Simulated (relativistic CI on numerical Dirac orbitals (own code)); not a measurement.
One change at a time: Cm IV

Base calculation: Dirac-Coulomb-Breit CI, orbitals from a KLI potential per configuration, model QED (radiative potential, 1s self-energy scaled to tabulated hydrogen-like ionisation energies), valence Slater integrals scaled by 0.85, P86 correlation energy added to each configuration.

Configuration list (outside the closed core [Xe] 4f14 5d10 6s2): 5f⁷6p⁶, 5f⁶6p⁶6d, 5f⁶6p⁶7s, 5f⁶6p⁶7p, 5f⁹6p⁴, 5f⁶6p⁶8s, 5f⁶6p⁶9s. Levels of other configurations are missing.

Variants: (1) self-excluded LDA correlation estimate; (2) Slater integrals left unscaled; (3) QED terms removed; (4) one mean potential for all configurations. Shifts of the energy above 5f⁷6p⁶ ⁸S°7/2, in cm⁻¹, for the lowest level and the first level of each name with at least 55 % of one term (blank where a level changes its place among those of its configuration and J or its character, or is not in the variant):

```tsv
Level	Base	Δ(1)	Δ(2)	Δ(3)	Δ(4)
5f⁷6p⁶ ⁸S°7/2	0.0	0.0	0.0	0.0	0.0
5f⁷6p⁶ ⁶P°3/2	23878.1	+0.2	+4157.5	-0.3	+770.1
5f⁷6p⁶ ⁶I°9/2	24498.1	+0.4	+4915.0	+14.4	+1074.1
5f⁷6p⁶ ⁶I°17/2	25935.9	+0.4	+4757.2	+3.7	+838.9
5f⁷6p⁶ ⁶I°11/2	26351.3	+0.4	+4615.1	-1.0	+760.5
5f⁷6p⁶ ⁶I°13/2	27213.5	+0.4	+4554.9	-6.0	+657.5
5f⁷6p⁶ ⁶I°15/2	27478.9	+0.4	+4489.7	-9.3	+586.7
5f⁷6p⁶ ⁶D°1/2	32085.8	+1.1	+4705.1	-22.7	+436.1
5f⁷6p⁶ ⁶D°3/2	32685.5	+0.7	+4738.6	-23.2	+449.3
5f⁷6p⁶ ⁴N°23/2	41226.4	+0.3	+7068.1	-7.9	+1040.8
5f⁷6p⁶ ⁴N°21/2	42602.1	+0.4	+6932.6	-15.8	+889.6
5f⁷6p⁶ ⁴L°19/2	46194.2	+0.8	+6923.3	-30.8	+639.0
```

Correlation outside the listed configurations is missing or only estimated: errors of thousands of cm⁻¹ between configurations and terms are usual at this charge. Rates and lifetimes follow the computed energies and can be off by large factors. The fine structure of a lone outer electron comes out too small, for d and f at times inverted, and misplaced configurations move strength between like terms.

Ionisation energy from the two ground configurations alone: base 36.97 eV; self-excluded LDA correlation estimate 37.22 eV; Slater integrals left unscaled 37.44 eV; QED terms removed 36.95 eV. The NIST ASD value (semi-empirical) is 37.7 eV.

LS names give the leading component of a level, which can be under half, so a name can repeat, a term be missing and a line seem to break the LS rules.

Run times: 5 timed runs behind this took 19 to 21 s of wall time each (median 21 s), on one thread (processor not recorded).
